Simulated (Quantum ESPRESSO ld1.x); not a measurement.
Cf48+, 50 electrons, occupied as [Kr] 4d10 4f4.

Method: scalar-relativistic Kohn-Sham, revPBE, spin-unpolarised, spherical densities, point nucleus; computed with ld1.x of Quantum ESPRESSO 7.5.

Energy parts (eV):
| part | energy |
|---|---|
| total | -855641.4 |
| kinetic | 1047627.2 |
| electron-nucleus | -2085463.0 |
| Hartree | 194154.4 |
| exchange-correlation | -11960.1 |

Orbitals (lengths in bohr, moments of r in powers of bohr; <r^-3> diverges for s and p1/2):
orbital  occ.  eigenvalue (eV)  <r^-3>  <1/r>       <r^4>
1s          2          -138039       -  139.0   1.378e-07
2s          2         -28225.6       -  32.76  0.00001826
2p          6         -23259.3   62550  26.21  0.00001792
3s          2         -8863.86       -  12.05   0.0006281
3p          6         -7501.13   15780  10.24   0.0007837
3d         10         -6456.04    1645  9.415   0.0006027
4s          2         -3749.36       -  5.539     0.01036
4p          6         -3275.51    4910  4.852     0.01384
4d         10         -2865.35   496.7  4.463     0.01504
4f          4         -2485.05   122.4  4.185     0.01175

The highest occupied level is 4f at -2485.1 eV. Summed over all electrons, <r^2> = 2.509 bohr^2, which gives a Langevin (diamagnetic) susceptibility term of -1.99 x 10^-6 cm^3/mol. For comparison, the ionisation energy in NIST's Atomic Spectra Database is 2490 eV (theoretical). In exact Kohn-Sham theory the highest level is minus the ionisation energy, but local and semilocal functionals leave it too shallow, through self-interaction and a potential that decays too fast; potentials with the right tail come closer.

Beside tabulated values, note that spin-unpolarised runs miss the spin-polarisation part of the exchange energy of open shells, and scalar-relativistic runs lack spin-orbit coupling.

Cost: the run behind this took 0.72 s of wall time on one thread of Intel Xeon at 2.6 GHz. The host was shared, so the time is rough.
